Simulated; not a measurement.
AlGeH₄NO (`[NH2][GeH]1[O][AlH]1`). The species carries charge 0 and has multiplicity 1.

Z-matrix (Å, degrees):
```
Ge
O 1 1.896
Al 1 2.331 2 46.0
N 1 1.822 2 114.7 3 -118.4
H 1 1.543 2 108.8 3 125.7
H 3 1.577 1 168.5 2 -176.3
H 4 1.009 1 116.8 2 -82.9
H 4 1.008 1 117.5 2 52.2
```

What are the harmonic wavenumbers in cm⁻¹ at PBE0-D4/def2-TZVP (finite differences of forces, unscaled)? (An estimate is asked.)

Computed: 144, 195, 261, 369, 391, 422, 431, 599, 618, 699, 729, 867, 908, 1570, 1949, 2114, 3576, 3683.

Is this a minimum?

Yes, all 18 modes are real.

Give the ideal-gas thermochemistry at 298.15 K and 1 bar (rigid rotor, harmonic oscillator; point group C1, symmetry number 1).

Zero-point energy 116.8 kJ/mol; H(298) − E = 136.1 kJ/mol; entropy 330.1 J/(mol·K), of which translation 169.9, rotation 109.4, vibration 50.9; G(298) − E = 37.6 kJ/mol.

And at 400, 500, 600, 800 and 1000 K?


```json
{"T (K)": "400", "H − E (kJ/mol)": "147.1", "S (J/mol/K)": "361.9", "G − E (kJ/mol)": "2.3"}
{"T (K)": "500", "H − E (kJ/mol)": "159.2", "S (J/mol/K)": "388.8", "G − E (kJ/mol)": "-35.2"}
{"T (K)": "600", "H − E (kJ/mol)": "172.1", "S (J/mol/K)": "412.4", "G − E (kJ/mol)": "-75.3"}
{"T (K)": "800", "H − E (kJ/mol)": "200.0", "S (J/mol/K)": "452.4", "G − E (kJ/mol)": "-161.9"}
{"T (K)": "1000", "H − E (kJ/mol)": "229.7", "S (J/mol/K)": "485.5", "G − E (kJ/mol)": "-255.8"}
```

Rotational constants (cm⁻¹)?

0.3322, 0.07981, 0.07949.

Wall times of runs on this molecule (8 atoms): PBE0-D4/def2-TZVP relaxation, 53 s; PBE0-D4/def2-TZVP vibrational analysis, 2.9 min. They ran on 2 threads of Arm Neoverse V1. The hosts were shared, and the program was a development build.
